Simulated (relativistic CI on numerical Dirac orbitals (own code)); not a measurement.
## Inner-shell lines of Hs⁸³⁺

Method of calculation: Dirac-Coulomb-Breit CI, KLI orbitals optimised for each configuration, model QED (radiative potential, 1s self-energy scaled to tabulated hydrogen-like ionisation energies), unscaled Slater integrals (own radial code, finite nucleus).

Configuration list (outside the closed core 1s2 2s2 3s2 3p6): 2p⁶3d⁷, 2p⁵3d⁸, 2p⁵3d⁷4s. Levels of other configurations are missing.

The table holds the strongest lines. The upper levels have an inner-shell vacancy. Auger decay, open to those above the ionisation limit, is not computed, and radiative decays to configurations outside the model are missing too. Absolute energies can be off by a few tenths of a per cent, so close lines can change order. LS names give the leading component, which can be well under half, for lower levels too. Brackets number the levels in order of energy.

```csv
E (eV),Upper,Lower,A (s⁻¹),gA (s⁻¹)
19849.2,2p⁵3d⁸ ⁴F°9/2 [23],2p⁶3d⁷ ⁴F9/2 [1],6.69e+15,6.69e+16
19849.7,2p⁵3d⁸ ²H°11/2 [31],2p⁶3d⁷ ²H11/2 [7],2.73e+15,3.28e+16
19859.1,2p⁵3d⁸ ²D°5/2 [26],2p⁶3d⁷ ²D5/2 [3],6.70e+15,4.02e+16
19868.2,2p⁵3d⁸ ²G°7/2 [44],2p⁶3d⁷ ²H9/2 [15],7.12e+15,5.70e+16
19869.4,2p⁵3d⁸ ²D°5/2 [46],2p⁶3d⁷ ²G7/2 [16],5.86e+15,3.52e+16
19870.1,2p⁵3d⁸ ²P°3/2 [28],2p⁶3d⁷ ²D5/2 [3],8.95e+15,3.58e+16
19877.0,2p⁵3d⁸ ²G°9/2 [39],2p⁶3d⁷ ²H11/2 [7],9.77e+15,9.77e+16
19879.1,2p⁵3d⁸ ⁴S°3/2 [40],2p⁶3d⁷ ⁴P5/2 [8],9.75e+15,3.90e+16
19885.8,2p⁵3d⁸ ²F°7/2 [25],2p⁶3d⁷ ⁴F9/2 [1],1.12e+16,8.99e+16
19887.5,2p⁵3d⁸ ²G°7/2 [38],2p⁶3d⁷ ⁴F9/2 [5],7.38e+15,5.91e+16
19892.7,2p⁵3d⁸ ²D°5/2 [37],2p⁶3d⁷ ⁴F7/2 [4],5.51e+15,3.31e+16
28217.9,2p⁵3d⁸ ²F°7/2 [199],2p⁶3d⁷ ²D5/2 [18],4.47e+15,3.58e+16
28225.2,2p⁵3d⁸ ⁴D°7/2 [188],2p⁶3d⁷ ⁴P5/2 [8],4.23e+15,3.39e+16
28229.0,2p⁵3d⁸ ²F°5/2 [191],2p⁶3d⁷ ²F7/2 [10],6.00e+15,3.60e+16
28229.4,2p⁵3d⁸ ²G°9/2 [189],2p⁶3d⁷ ²H11/2 [7],7.14e+15,7.14e+16
28241.5,2p⁵3d⁸ ²G°9/2 [189],2p⁶3d⁷ ⁴F9/2 [5],3.49e+15,3.49e+16
28248.0,2p⁵3d⁸ ²H°9/2 [196],2p⁶3d⁷ ²H9/2 [15],4.80e+15,4.80e+16
28252.6,2p⁵3d⁸ ²D°5/2 [198],2p⁶3d⁷ ²G7/2 [16],7.21e+15,4.32e+16
28259.4,2p⁵3d⁸ ²D°3/2 [202],2p⁶3d⁷ ²D3/2 [19],1.18e+16,4.71e+16
28267.9,2p⁵3d⁸ ²F°7/2 [199],2p⁶3d⁷ ²H9/2 [15],6.03e+15,4.83e+16
```

Run time: the calculation behind this took 0.43 s (wall time) on one thread (processor not recorded).
